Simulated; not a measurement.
Geometry (Å), basis cc-pVTZ:
```xyz
6

Al    -0.15527    -0.72569    -0.28211
C      0.39017     1.03799     0.41476
H     -0.08535     1.20434     1.38767
H      0.02484     1.82089    -0.25900
H      1.46645     1.16249     0.53340
H     -1.72853    -0.98164    -0.48322
```

Output of a run of the program:

```
WARN dft: RAYON_NUM_THREADS=1 ignored (pool sized by the plan → 1); use --threads N
Functional definition: HF
integrals: 0.30 GiB planned
683 factors; integrals over basis functions are off by at most 1.2e-3 eV
mean field: 0.26 GiB planned
mean field evaluation 1: about -7673.7727 eV, gradient 1.9e1 eV
mean field evaluation 2: about -7673.7751 eV, gradient 1.9e1 eV
mean field evaluation 4: about -7676.1867 eV, gradient 2.1e0 eV
mean field evaluation 8: about -7676.2768 eV, gradient 3.4e-3 eV
mean field evaluation 16: about -7676.2729 eV, gradient 2.4e-1 eV
mean field evaluation 32: about -7674.1335 eV, gradient 4.2e-3 eV
mean field evaluation 64: about -7674.1335 eV, gradient 3.3e-4 eV
mean field -7676.27678834 eV, -282.0979688043 hartree, gradient 8.9e-6 eV, S^2 0.754348; 1 other end points of the search recorded, 0 dependent functions left out
determinant -7676.27678834 eV, -282.0979688043 hartree, with singles and doubles -7683.83582368 eV, -282.3757582294 hartree
determinant -7674.13348867 eV, -282.0192039943 hartree, with singles and doubles -7681.90413597 eV, -282.3047700153 hartree
6 core orbitals not correlated
reference -7676.27678834 eV, -282.0979688043 hartree; 6, 5 occupied and 108, 109 virtual orbitals, 683 factors
second order -6.66384557 eV of doubles, -0.00000000 eV of singles
coupled cluster: 0.71 GiB planned
cycle   1  -7.40590230 eV  change   -5.4e-1 eV  update   2.1e-2
cycle   2  -7.42050799 eV  change   -1.5e-2 eV  update   5.6e-3
cycle   3  -7.42187087 eV  change   -1.4e-3 eV  update   2.3e-3
cycle   4  -7.42295257 eV  change   -1.1e-3 eV  update   8.5e-4
cycle   5  -7.42328999 eV  change   -3.4e-4 eV  update   3.6e-4
cycle   6  -7.42335075 eV  change   -6.1e-5 eV  update   1.3e-4
cycle   7  -7.42339717 eV  change   -4.6e-5 eV  update   4.7e-5
cycle   8  -7.42339558 eV  change    1.6e-6 eV  update   1.7e-5
cycle   9  -7.42338945 eV  change    6.1e-6 eV  update   7.0e-6
perturbative correction -0.25526513 eV, -0.0093808205 hartree
Total energy: -7683.95544292 eV, -282.3801541553 hartree
```

Task: Write an input that produces this run.

Result: One answer among several that fit: 
Input:
```yaml
crystal:
  periodic: [false, false, false]
  atoms:
    - {symbol: Al, position_ang: [-0.15526539, -0.72569440, -0.28210757]}
    - {symbol: C, position_ang: [0.39017292, 1.03799155, 0.41475884]}
    - {symbol: H, position_ang: [-0.08535335, 1.20433579, 1.38767278]}
    - {symbol: H, position_ang: [0.02484031, 1.82089132, -0.25900463]}
    - {symbol: H, position_ang: [1.46645436, 1.16248934, 0.53339726]}
    - {symbol: H, position_ang: [-1.72852874, -0.98163855, -0.48322008]}
basis:
  gaussian:
    orbitals: cc-pVTZ
magnetization: {spin_polarized: true, initial_magnetization: 1}
correlation: {method: ccsd_t, electrons: outside_noble_gas}
```
